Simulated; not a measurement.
Consider the formal exchange of groups at the Si–C bond: `[AlH2][CH2][SiH2]CCl` + SiH₄ → `[AlH2][CH2][SiH2][SiH3]` + `CCl`.

Calculated with an electronic-structure code (gas phase, PBE0-D4/def2-TZVP geometries, no zero-point term in ΔE). CCSD(T)/CBS adds triple-zeta CCSD(T) − MP2 to the extrapolated MP2 energy (def2 sets, frozen cores). This one scheme is used for every species. Functionals use def2-TZVPP. Each species was taken in one conformer, which may not be the lowest.

CCSD(T)/CBS gives -8.0 kJ/mol.

Problem. Another level gave -24.7 kJ/mol. Which?
A. PBE/def2-TZVPP
B. HF/def2-TZVPP
C. r2SCAN0/def2-TZVPP
D. BLYP/def2-TZVPP

Solution. A. PBE -24.7, r2SCAN0 -15.5, BLYP -4.9, HF/def2-TZVPP 12.5 kJ/mol.

Problem. What do rigid-rotor, harmonic-oscillator terms from PBE0-D4/def2-TZVP frequencies (298.15 K, 1 bar) make of the CCSD(T)/CBS value? (Best estimate.)

Solution. The program gave: ΔZPE = +8.9 kJ/mol, ΔH = -0.9 kJ/mol, ΔS = -4 J/(mol·K), ΔG = +0.3 kJ/mol. Modes under 50 cm⁻¹ make the entropy rough.

Largest T1 diagnostic among the species: 0.012.

The D4 term adds −3.5 kJ/mol with B3LYP and −1.7 kJ/mol with PBE0; it sums over pairs of atoms, weighted by their polarisabilities, and B3LYP, whose exchange is more repulsive, gets the larger term. At CCSD(T), def2-SVP lies +8.8 kJ/mol from the extrapolated value and def2-TZVPP +1.6 kJ/mol. In def2-TZVPP, CCSD(T) changes the Hartree–Fock value by −18.9 kJ/mol (the triples alone add −2.5 kJ/mol) and MP2 changes it by −12.6 kJ/mol.

CCSD(T)/CBS has its own doubt, a few kJ/mol and more with outer-core shells, so smaller differences from it don't rank the levels.

B3LYP here is the variant with VWN-RPA as its local correlation; programs differ in this.

Wall-clock times of runs on species here (5 to 13 atoms): CCSD(T)/def2-SVP single point (4 runs), 0.15 to 17 s each; PBE0-D4/def2-TZVPP single point (4 runs), 0.45 to 12 s each; PBE0-D4/def2-TZVP relaxation (4 runs), 2 s to 2.6 min each; CCSD(T)/def2-TZVPP single point (4 runs), 1 s to 9.6 min each; PBE0-D4/def2-TZVP vibrational analysis (4 runs), 9 s to 8.9 min each. They ran on 2 to 4 threads of AMD EPYC 7571 or Arm Neoverse V1 (where recorded). Some hosts were shared with other jobs. The program was a development build.
